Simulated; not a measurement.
The multiplicity was assumed; other spin states weren't computed. def2 core potentials replace the inner electrons of Pt.

C18O18Pt9 (charge -2) with the pieces (SMILES) [C-]#[O+] (charge -2, multiplicity 1)

Method: PBE0-D3(BJ)/def2-SVP // PBE-D3(BJ)/def2-SVP.

```yaml
HOMO: -0.11 eV
total_energy: -3111.2946 Ha
cost: around 12 core-minutes (rough)
```

```xyz
45

Pt     1.5976    -0.5322    -3.0577
C      3.4310    -0.9350    -3.2083
O      4.5660    -1.1829    -3.2979
C      1.5729     1.5258    -3.4746
O      2.3041     2.3388    -3.9303
Pt    -0.4233     1.3375    -2.9393
C     -1.0013     3.1343    -2.9835
O     -1.3619     4.2413    -3.0112
C     -2.2146     0.3338    -3.3186
O     -3.3094     0.5953    -3.6872
Pt    -1.0405    -1.3576    -2.9861
C     -2.3245    -2.7239    -3.1530
O     -3.1219    -3.5652    -3.2769
C      0.7292    -2.3882    -3.4112
O      1.0534    -3.4571    -3.8082
Pt     1.6812     0.5286    -0.0982
C      3.5433     0.8203    -0.2420
O      4.6894     0.9954    -0.3385
C      0.9732     2.5026    -0.0011
O      1.4002     3.6045    -0.0056
Pt    -0.8802     1.5234     0.1033
C     -2.0572     2.9949     0.2566
O     -2.7869     3.8951     0.3609
C     -2.2458    -0.0779     0.0128
O     -3.4108    -0.2603    -0.0516
Pt    -0.4552    -1.1749    -0.0002
C     -1.1440    -2.9447     0.0006
O     -1.5666    -4.0280     0.0019
C      1.6062    -1.5750    -0.0176
O      2.3425    -2.4964     0.0412
Pt     1.2042     0.7148     2.9415
C      2.8317     1.6702     2.9898
O      3.8380     2.2558     3.0192
C     -0.1598     2.1850     3.4757
O     -0.1641     3.2783     3.9319
Pt    -1.5487     0.6664     3.0572
C     -3.1841     1.5885     3.2049
O     -4.1957     2.1599     3.2941
C     -2.1390    -1.2954     3.4072
O     -3.0927    -1.8769     3.8039
Pt    -0.1322    -1.7060     2.9836
C     -0.0855    -3.5806     3.1478
O     -0.0522    -4.7392     3.2723
C      1.8717    -1.2285     3.3135
O      2.8623    -1.7648     3.6791
```
Charge -2, spin multiplicity 1.
